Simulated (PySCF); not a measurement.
Several orderings of computed values.

Each SMILES stands for a single optimised conformer of the isolated species (atoms past krypton carry core potentials, spin–orbit coupling is left out). Electronic properties by PySCF.

Dipoles, sizes and rotational constants follow the conformer. The torsions of the flexible species, by atom-mapped SMILES:
- `[CH:1]#[C:2][C+:3]([CH3:4])[CH2:5][CH:6]([CH3:7])[CH3:8]`: C2–C3–C5–C6 98°, C3–C5–C6–C7 176°
- `[O:1]=[C:2]([CH2:3][CH:4]([F:5])[F:6])[O:7][SiH3:8]`: O1–C2–C3–C4 -26°, C2–C3–C4–F5 -72°, O1–C2–O7–Si8 0°
- `[F:1][C@@H:2]([Cl:3])[SiH2:4][PH2:5]`: F1–C2–Si4–P5 -64°, H–P5–Si4–C2 57°, H–P5–Si4–C2 151°
- `[CH:1]#[C:2]/[CH:3]=[CH:4]\[CH2:5][Cl:6]`: C3–C4–C5–Cl6 -120°

**Question.** Rank by lowest triplet excitation (Tamm–Dancoff), lowest first (TDA CAM-B3LYP/def2-SVPD at PBE0-D3(BJ)/def2-SVP geometries).
A. `C(C(C)C)[C+](C#C)C`
B. `CC(C)CB`
C. `O([SiH3])C(CC(F)F)=O`
D. `C1(=C/C)C=C/1Cl`
E. `[Cl][Ga]([Cl])([Cl])<-[AsH3]`

**Answer.** A (2.71 eV), D (3.25 eV), B (5.10 eV), C (5.42 eV), E (6.02 eV).

**Question.** Give the two extremes of that set in kJ/mol.

**Answer.** `C#C[C+](C)CC(C)C`: 262 kJ/mol; `[Cl][Ga]([Cl])([Cl])<-[AsH3]`: 581 kJ/mol.

**Question.** Rank by static isotropic polarisability, highest first (CAM-B3LYP/def2-SVPD at PBE0-D3(BJ)/def2-SVP geometries).
A. `O=C(CC(F)F)O[SiH3]`
B. `[O+]#[C-]->[Mo]1(<-[C-]#[O+])(<-[C-]#[O+])(<-[C-]#[O+])(<-[C-]#[O+])<-[CH2]=[CH2]->1`
C. `[H]B([H])CC(C)C`
D. `C/C=C1C=C\1Cl`
E. `[Cl][Ga]([Cl])([Cl])<-[AsH3]`
F. `C#C[C+](C)CC(C)C`

**Answer.** B (148.8 au), E (102.1 au), F (96.3 au), D (75.5 au), A (70.1 au), C (64.8 au).

**Question.** Give the two extremes of that set as polarisability volumes in Å³.

**Answer.** `[H]B([H])CC(C)C`: 9.60 Å³; `[O+]#[C-]->[Mo]1(<-[C-]#[O+])(<-[C-]#[O+])(<-[C-]#[O+])(<-[C-]#[O+])<-[CH2]=[CH2]->1`: 22.05 Å³.

**Question.** Rank by smallest rotational constant, lowest first (PBE0-D3(BJ)/def2-SVP).
A. `[O+]#[C-]->[Mo]1(<-[C-]#[O+])(<-[C-]#[O+])(<-[C-]#[O+])(<-[C-]#[O+])<-[CH2]=[CH2]->1`
B. `O=C(CC(F)F)O[SiH3]`
C. `F[C@@H](Cl)[SiH2]P`
D. `CC1C(/C=1)=C/Cl`
E. `Brc1cnsn1`
F. `C#C[C+](C)CC(C)C`
G. `[Cl][Ga]([Cl])([Cl])<-[AsH3]`
H. `C#C/C=C\CCl`

**Answer.** A (0.581 GHz), B (0.687 GHz), G (0.747 GHz), E (0.875 GHz), F (1.066 GHz), D (1.140 GHz), H (1.203 GHz), C (1.339 GHz).

**Question.** Give the two extremes of that set in cm⁻¹.

**Answer.** `[O+]#[C-]->[Mo]1(<-[C-]#[O+])(<-[C-]#[O+])(<-[C-]#[O+])(<-[C-]#[O+])<-[CH2]=[CH2]->1`: 0.0194 cm⁻¹; `F[C@@H](Cl)[SiH2]P`: 0.0447 cm⁻¹.

**Question.** Rank by vertical ionisation energy, highest first (ΔSCF CAM-B3LYP/def2-SVPD at PBE0-D3(BJ)/def2-SVP geometries).
A. `C/C=C1C=C\1Cl`
B. `C#C[C+](C)CC(C)C`
C. `O=C(CC(F)F)O[SiH3]`
D. `Brc1cnsn1`
E. `[Cl][Ga]([Cl])([Cl])<-[AsH3]`

**Answer.** B (15.40 eV), C (11.13 eV), E (10.84 eV), D (9.92 eV), A (7.88 eV).

**Question.** By how much do the two ends of that ranking differ?

**Answer.** By 7.52 eV, between `C#C[C+](C)CC(C)C` and `C/C=C1C=C\1Cl`.

**Question.** Rank by lowest singlet excitation, lowest first (TDDFT CAM-B3LYP/def2-SVPD at PBE0-D3(BJ)/def2-SVP geometries).
A. `C#C[C+](C)CC(C)C`
B. `O=C(CC(F)F)O[SiH3]`
C. `[Cl][Ga]([Cl])([Cl])<-[AsH3]`
D. `BrC1=NSN=C1`
E. `[O+]#[C-]->[Mo]1(<-[C-]#[O+])(<-[C-]#[O+])(<-[C-]#[O+])(<-[C-]#[O+])<-[CH2]=[CH2]->1`
F. `C/C=C1C=C\1Cl`
G. `BCC(C)C`

**Answer.** A (3.04 eV), E (3.56 eV), F (4.37 eV), D (5.17 eV), G (5.73 eV), B (5.92 eV), C (6.50 eV).

**Question.** Give the two extremes of that set as wavelengths.

**Answer.** `C#C[C+](C)CC(C)C`: 407 nm; `[Cl][Ga]([Cl])([Cl])<-[AsH3]`: 191 nm.

**Question.** Rank by HOMO energy, lowest first (CAM-B3LYP/def2-SVPD at PBE0-D3(BJ)/def2-SVP geometries).
A. `Brc1cnsn1`
B. `O=C(CC(F)F)O[SiH3]`
C. `[O+]#[C-]->[Mo]1(<-[C-]#[O+])(<-[C-]#[O+])(<-[C-]#[O+])(<-[C-]#[O+])<-[CH2]=[CH2]->1`
D. `[Cl][Ga]([Cl])([Cl])<-[AsH3]`
E. `C/C=C1C=C\1Cl`
F. `[H]B([H])CC(C)C`
G. `CC(C)C[C+](C)C#C`

**Answer.** G (-14.71 eV), B (-10.28 eV), D (-10.07 eV), F (-9.90 eV), A (-9.04 eV), C (-7.80 eV), E (-7.14 eV).

Wall-clock times with 7 to 21 atoms in the input: PBE0-D3(BJ)/def2-SVP geometry optimisation (8 runs), 14 s to 13 min each; TDDFT CAM-B3LYP/def2-SVPD (7 runs), 28 s to 17 min each. They ran on one thread of various AMD EPYC, Arm Neoverse and Intel Xeon processors (where recorded). This isn't a like-for-like benchmark. Some hosts were shared, so the times are rough.
